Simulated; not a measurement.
One group Y is varied and pulled off as a radical: adamantane-like cage (HGe)3(YGe)O6. Isolated molecules, 0 K electronic values unless said otherwise. Each species was relaxed from one start; no search for lower structures was made at this level. Strings in code marks are SMILES.

Calculation: PBE-D3(BJ)/def2-SVP // PBE0-D3(BJ)/def2-SVP run with an electronic-structure code. All candidates: neutral, multiplicity 1.

```
Item              Value
-------------  --------
dipole moment    1.65 D
HOMO           -7.28 eV
HOMO–LUMO gap   5.88 eV
```

**Question.** Say which member has these values.
A. adamantane-like cage (HGe)3(ethylGe)O6
B. adamantane-like cage (HGe)3(vinylGe)O6
C. adamantane-like cage (HGe)3(isopropylGe)O6
D. adamantane-like cage (HGe)3(trifluoromethylGe)O6

**Answer.** D, adamantane-like cage (HGe)3(trifluoromethylGe)O6. The others give adamantane-like cage (HGe)3(isopropylGe)O6: 1.60 D, -6.86 eV, 5.90 eV; adamantane-like cage (HGe)3(ethylGe)O6: 1.54 D, -6.87 eV, 5.92 eV; adamantane-like cage (HGe)3(vinylGe)O6: 1.38 D, -6.92 eV, 5.03 eV
